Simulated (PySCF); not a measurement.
These 2 structures share the formula C3H4F2Si. Theory: PySCF, PBE0-D3(BJ)/def2-SVP geometry optimisation, gas phase. Energies are electronic, without zero-point or thermal terms, for one conformer each. No frequencies were run at this level. Point groups hold within 0.08 Å.

Question: Rank from lowest to highest electronic energy at this level (kcal/mol).
A. `FC(F)C#C[SiH3]`
B. `FCC#C[SiH2]F`

Answer: B (0.0), A (36.0).

As drawn, the lower has an Si–F bond, which the higher lacks; the higher has two fluorines on one carbon, which the lower lacks.

```
        SMILES      E (Eh)  E rel (kcal/mol)  dipole (D)  point group        A, B, C (MHz)
  FCC#C[SiH2]F  -605.10461               0.0        0.85      near Cs  12198, 891.8, 844.3
FC(F)C#C[SiH3]  -605.04723              36.0        1.93            –    8797, 1007, 934.4
```

How do the relative energies change in single points at B3LYP/pcSseg-2 (no added dispersion term) on the same geometries?

| SMILES | PBE0-D3(BJ)/def2-SVP (kcal/mol) | B3LYP/pcSseg-2 (kcal/mol) | shift |
| --- | --- | --- | --- |
| FCC#C[SiH2]F | 0.0 | 0.0 | 0.0 |
| FC(F)C#C[SiH3] | 36.0 | 44.9 | +8.9 |

Each column counts from its own lowest isomer. The order is unchanged; the largest shift is 8.9 kcal/mol.

Wall times with 10 atoms in the input: B3LYP/pcSseg-2 NMR shielding (2 runs), 18 to 33 s each; PBE0-D3(BJ)/def2-SVP geometry optimisation (2 runs), 29 to 33 s each. They ran on one thread of AMD EPYC 9R45 or Arm Neoverse V1. The times give a sense of scale, and aren't a controlled comparison. The hosts were shared, so the times are rough.
